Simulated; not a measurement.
Reactions of CH3Cl3HfO, SMILES `C[O][Hf]([Cl])([Cl])[Cl]`.

Computed with an electronic-structure code on PBE0-D4/def2-TZVP structures; ΔE is electronic, products minus reactants. CBS: MP2 limit from def2 TZ/QZ plus the TZ coupled-cluster correction, frozen cores. This one scheme is used for every species. Double bonds are as drawn, so ΔE can hold a change between cis and trans. Functionals use def2-TZVPP. B3LYP here is the variant with VWN-RPA as its local correlation; programs differ in this. Elements past krypton have def2 core potentials. For Ge, Hf, Te outer-core shells are correlated without core-valence functions, which leaves a few kJ/mol of doubt a bond. Scalar relativity is left out up to krypton. One conformer a species, not always the lowest.

| reaction | B2PLYP (kJ/mol) | B3LYP-D4 (kJ/mol) | PBE-D4 (kJ/mol) | PBE0-D4 (kJ/mol) | CCSD(T)/CBS(def2) (kJ/mol) |
| --- | --- | --- | --- | --- | --- |
| `C[O][Hf]([Cl])([Cl])[Cl]` + `O/C=C\Cl` → `CO/C=C/Cl` + `[OH][Hf]([Cl])([Cl])[Cl]` | 25 | 25 | 27 | 26 | 24 |
| `C[O][Hf]([Cl])([Cl])[Cl]` + `CC(C)N` → `CC(C)[NH][Hf]([Cl])([Cl])[Cl]` + CH₃OH | 82 | 75 | 71 | 71 | 70 |
| `C[O][Hf]([Cl])([Cl])[Cl]` + `C=CC[TeH]` → `C=CC[Te][Hf]([Cl])([Cl])[Cl]` + CH₃OH | 52 | 49 | 33 | 29 | 29 |
| `C[O][Hf]([Cl])([Cl])[Cl]` + `[OH][Ge]([F])([F])[F]` → `C[O][Ge]([F])([F])[F]` + `[OH][Hf]([Cl])([Cl])[Cl]` | 18 | 15 | 17 | 16 | 14 |

Largest T1 diagnostic: 0.014, for `C=CC[Te][Hf]([Cl])([Cl])[Cl]`.

Wall-clock times of runs on species here (6 to 16 atoms): PBE-D4/def2-TZVPP single point (11 runs), 1.4 to 17 s each on 2 to 5 threads, plus one NVIDIA H100 GPU for 2 of the runs; PBE0-D4/def2-TZVP vibrational analysis (8 runs), 29 s to 4.4 min each on 2 to 5 threads, plus one NVIDIA H100 GPU for 2 of the runs. They ran on various AMD EPYC, Arm Neoverse and Intel Xeon processors (where recorded). Some hosts and some GPUs were shared, and the program was a development build.
